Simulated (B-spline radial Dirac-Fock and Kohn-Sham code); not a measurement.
Bk⁺: non-radiative channels of the M4 vacancy

System: berkelium as Bk⁺, configuration [Rn] 5f9 7s1.

Calculated with a B-spline atomic structure program, using independent-particle rates on relativistic LDA orbitals of the hole state (multipoles up to L = 3, Coulomb Auger matrix elements, transition energies from Dirac-Fock). Kinetic energies are configuration averages from the vacuum level; the two-hole energies are estimated from single-hole states.

```
transition  kinetic energy (eV)  width (meV)  share (%)
   M4-M5O4                59.11          200        4.8
   M4-M5O6                196.2          133        3.2
   M4-N3N4               2094.9          191        4.6
   M4-N4N4               2389.4          180        4.3
   M4-N4N5               2445.7          349        8.4
   M4-N4N6               2838.5          226        5.4
   M4-N4N7               2849.8          263        6.3
   M4-N5N6               2892.1          273        6.6
   M4-N6N6               3281.6          270        6.5
   M4-N6N7               3295.4          772       18.6
```

The listed channels hold 69 % of the non-radiative rate. Summed by principal shells, of 4.16 eV in all: MNN 72.5 %, MNO 16.5 %, MMO 9.1 %, MOO 1.0 %, MNP 0.6 %, MMP 0.2 %.
